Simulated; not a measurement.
The numbers below are computed, except where a source is named.
Spin polarisation of the 6d2 shell in neutral thorium. Start: [Rn] 6d(up 1, down 1) 7s2; electrons of 6d are moved from spin down to spin up, other shells keep equal spins. Level of theory: scalar-relativistic Kohn-Sham, PBE, spin-polarised, spherical densities, finite nucleus; Fermi nuclear charge, rms radius of each element as measured or else 0.836 A^(1/3) + 0.57 fm (a radial shooting solver on a logarithmic mesh with Libxc functionals).

[
 {"moment (Bohr magnetons)": "0", "E - E(0) (eV)": "0.000", "e(6d up) (eV)": "-3.090", "e(6d down) (eV)": "-3.090", "7s down minus up (eV)": "0.000"},
 {"moment (Bohr magnetons)": "0.5", "E - E(0) (eV)": "-0.029", "e(6d up) (eV)": "-3.200", "e(6d down) (eV)": "-2.970", "7s down minus up (eV)": "0.184"},
 {"moment (Bohr magnetons)": "1", "E - E(0) (eV)": "-0.115", "e(6d up) (eV)": "-3.297", "e(6d down) (eV)": "-2.838", "7s down minus up (eV)": "0.369"},
 {"moment (Bohr magnetons)": "1.5", "E - E(0) (eV)": "-0.258", "e(6d up) (eV)": "-3.384", "e(6d down) (eV)": "-2.695", "7s down minus up (eV)": "0.555"},
 {"moment (Bohr magnetons)": "2", "E - E(0) (eV)": "-0.459", "e(6d up) (eV)": "-3.458", "e(6d down) (eV)": "-2.541", "7s down minus up (eV)": "0.741"}
]

At moment 2 the spin-polarisation energy is -0.459 eV and the 6d exchange splitting 0.917 eV, that is 0.459 eV per Bohr magneton; E = -I m^2/4 would give I = 0.459 eV.

Run times: 5 timed runs behind this took 0.31 to 0.32 s of wall time each (median 0.32 s), on one thread (processor not recorded).
